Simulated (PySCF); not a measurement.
**Telling isomers of C$_{6}$H$_{16}$OSi$_{2}$ apart by NMR**

All values are calculated (PySCF 2.14): structure optimised with GFN2-xTB, σ from GIAO-PBE0/pcSseg-1. In vacuum, averaged over atoms made equivalent by symmetry, fast rotation or ring inversion, no relativistic terms, one computed conformer.

δ = σ(ref) − σ, references computed at the same level: $^{1}$H, $^{13}$C vs TMS. Where no couplings were computed, multiplicities follow the n + 1 count of equivalent neighbours, and m marks all less simple cases (inequivalent or close neighbours, rings, F or P nearby). Shifts are as computed. Against solution values, carbons near 30 ppm lie about +3 ppm off and those near 130 ppm about +5 ppm. Of 1211 compounds with measured shifts, 218 miss one by over three times the rms of a fit or turn the order of signals round; such compounds aren't used in these exercises.

(1) Tabulate the signals of `C/C=C(\O[SiH3])C(C)(C)[SiH3]`, `CC[Si](C)(C)O[SiH]1CC1` and their relative energies.

(2) What is the quickest way to tell C/C=C(\O[SiH3])C(C)(C)[SiH3] from CC[Si](C)(C)O[SiH]1CC1?

Answers

(1) 
```tsv
SMILES	carbon types	δC	δH	E rel. (kcal/mol)
C/C=C(\O[SiH3])C(C)(C)[SiH3]	2×C 1×CH 3×CH3	169.5, 102.5, 33.2, 27.1, 14.5	5.15 (s, 3H), 4.67 (q, 1H), 3.85 (s, 3H), 1.82 (d, 3H), 1.22 (s, 6H)	55.4
CC[Si](C)(C)O[SiH]1CC1	3×CH2 3×CH3	14.7, 8.8, -0.4, -1.2	4.78 (m, 1H), 0.90 (m, 2H), 0.88 (m, 3H), 0.82 (m, 2H), 0.37 (m, 2H), 0.09 (s, 6H)	0.0
```

Energies are electronic energies at PBE0/pcSseg-1 on these geometries, without zero-point or thermal terms, each for the one conformer computed, which needn't be the lowest.

(2) Count the carbon signals: 5 against 4. The first has an alkene carbon bearing oxygen (C) at 169.5 ppm, the second an sp3 CH2 bonded to Si at 14.7 ppm.

Run times: of two timed runs behind this (PBE0/pcSseg-1 NMR shielding; inputs of 25 atoms), the shorter took 61 s of wall time and the longer 3 min, on one thread of Intel Xeon at 2.5 GHz (where recorded). Some hosts were shared with other jobs, which can slow a run.
